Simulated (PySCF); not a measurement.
Members of one series of related molecules.

All values: B3LYP/def2-SVPD (PySCF) at GFN2-xTB geometries, gas phase, one conformer each. Core orbitals are frozen in the response; Δα² is half the sum of the squared differences of the principal polarisabilities.

Question: Rank by polarisability anisotropy Δα, highest first.
A. `[SiH3:1][NH:2][CH:3]1[CH:4]=[CH:5]1` with Si1–N2–C3–C4 -117°
B. `[CH:1]#[C:2][SiH2:3][CH:4]1[CH:5]=[CH:6]1` with C2–Si3–C4–C5 -151°
C. `[OH:1][SiH2:2][CH:3]1[CH:4]=[CH:5]1` with H–O1–Si2–C3 180°, O1–Si2–C3–C4 -150°
D. `[O:1]=[CH:2][C:3]1([SiH3:4])[CH:5]=[CH:6]1` with O1–C2–C3–Si4 -1°
E. `[CH3:1][CH2:2][C:3]1=[CH:4][C@H:5]1[SiH3:6]` with C1–C2–C3–C4 1°

Answer: B (5.55 Å³), E (4.23 Å³), A (3.53 Å³), D (2.87 Å³), C (2.32 Å³).

Question: Rank by HOMO energy, lowest first.
A. `[SiH3]NC1C=C1`
B. `C=CC[SiH2]C1C=C1`
C. `C1=CC1[SiH2]C#C`
D. `C#CC1([SiH3])C=C1`

Answer: D (-7.10 eV), C (-6.76 eV), B (-6.45 eV), A (-6.13 eV).

All values together:

```
              SMILES                          change   formula  μ (D)  HOMO (eV)  LUMO (eV)  α (Å³)  Δα (Å³)  electrons  α per electron (Å³)
        [SiH3]C1C=C1                          parent    C3H6Si   1.14      -6.72      -0.60    8.98     2.46         38                0.236
  CCC1=C[C@H]1[SiH3]         H on C replaced by C2H5   C5H10Si   1.62      -6.39      -0.14   12.85     4.23         54                0.238
   C#CC1([SiH3])C=C1      H on C replaced by ethynyl    C5H6Si   1.25      -7.10      -0.89   12.14     3.66         50                0.243
   O=CC1([SiH3])C=C1          H on C replaced by CHO   C4H6OSi   3.71      -7.00      -1.68   10.98     2.87         52                0.211
    C=CC[SiH2]C1C=C1       H on Si replaced by allyl   C6H10Si   0.82      -6.45      -0.56   14.20     3.48         60                0.237
O=COC1=C[C@H]1[SiH3]         H on C replaced by OCHO  C4H6O2Si   1.08      -6.70      -1.35   12.05     5.34         60                0.201
     C#C[SiH2]C1C=C1     H on Si replaced by ethynyl    C5H6Si   1.17      -6.76      -0.69   11.94     5.55         50                0.239
     CCC[SiH2]C1C=C1         H on Si replaced by nPr   C6H12Si   0.89      -6.55      -0.53   14.27     4.28         62                0.230
  [SiH3][SiH2]C1C=C1  SiH2 inserted into a Si-C bond   C3H8Si2   1.21      -6.76      -0.76   13.22     2.17         54                0.245
       [SiH3]NC1C=C1    NH inserted into a Si-C bond   C3H7NSi   1.29      -6.13      -0.40   10.22     3.53         46                0.222
       [SiH3]CC1C=C1   CH2 inserted into a Si-C bond    C4H8Si   0.96      -7.07      -0.38   10.77     3.38         46                0.234
       O[SiH2]C1C=C1          H on Si replaced by OH   C3H6OSi   0.66      -6.67      -0.42    9.23     2.32         46                0.201
```

Conformers: `[CH3:1][CH2:2][C:3]1=[CH:4][C@H:5]1[SiH3:6]` with C1–C2–C3–C4 1°; `[O:1]=[CH:2][C:3]1([SiH3:4])[CH:5]=[CH:6]1` with O1–C2–C3–Si4 -1°; `[CH2:1]=[CH:2][CH2:3][SiH2:4][CH:5]1[CH:6]=[CH:7]1` with C1–C2–C3–Si4 -105°, C2–C3–Si4–C5 60°, C3–Si4–C5–C6 94°; `[O:1]=[CH:2][O:3][C:4]1=[CH:5][C@H:6]1[SiH3:7]` with O1–C2–O3–C4 0°, C2–O3–C4–C5 -1°; `[CH:1]#[C:2][SiH2:3][CH:4]1[CH:5]=[CH:6]1` with C2–Si3–C4–C5 -151°; `[CH3:1][CH2:2][CH2:3][SiH2:4][CH:5]1[CH:6]=[CH:7]1` with C1–C2–C3–Si4 178°, C2–C3–Si4–C5 61°, C3–Si4–C5–C6 -155°; `[SiH3:1][SiH2:2][CH:3]1[CH:4]=[CH:5]1` with Si1–Si2–C3–C4 -28°; `[SiH3:1][NH:2][CH:3]1[CH:4]=[CH:5]1` with Si1–N2–C3–C4 -117°; `[SiH3:1][CH2:2][CH:3]1[CH:4]=[CH:5]1` with Si1–C2–C3–C4 83°; `[OH:1][SiH2:2][CH:3]1[CH:4]=[CH:5]1` with H–O1–Si2–C3 180°, O1–Si2–C3–C4 -150°.

Question: Give the shifts from the parent, `[SiH3]C1C=C1`.

Answer: 
| SMILES | change in μ (D) | change in HOMO (eV) | change in LUMO (eV) | change in mean α (Å³) |
| --- | --- | --- | --- | --- |
| CCC1=C[C@H]1[SiH3] | +0.48 | +0.33 | +0.46 | +3.87 |
| C#CC1([SiH3])C=C1 | +0.11 | -0.38 | -0.29 | +3.16 |
| O=CC1([SiH3])C=C1 | +2.57 | -0.28 | -1.08 | +2.00 |
| C=CC[SiH2]C1C=C1 | -0.32 | +0.27 | +0.04 | +5.22 |
| O=COC1=C[C@H]1[SiH3] | -0.06 | +0.02 | -0.75 | +3.07 |
| C#C[SiH2]C1C=C1 | +0.03 | -0.04 | -0.09 | +2.96 |
| CCC[SiH2]C1C=C1 | -0.25 | +0.17 | +0.07 | +5.29 |
| [SiH3][SiH2]C1C=C1 | +0.07 | -0.04 | -0.16 | +4.24 |
| [SiH3]NC1C=C1 | +0.15 | +0.59 | +0.20 | +1.24 |
| [SiH3]CC1C=C1 | -0.18 | -0.35 | +0.22 | +1.79 |
| O[SiH2]C1C=C1 | -0.48 | +0.05 | +0.18 | +0.25 |

Question: How closely does the mean polarisability follow the number of electrons in this set?

Answer: The correlation coefficient is 0.88; α per electron runs from 0.201 to 0.245 Å³.

Run times: 12 timed runs behind this (TDDFT B3LYP/def2-SVPD; inputs of 10 to 19 atoms) took 14 to 91 s of wall time each (median 34 s), on one thread of Arm Neoverse N1 or Arm Neoverse V2. The hosts were shared with other jobs, which can slow a run.
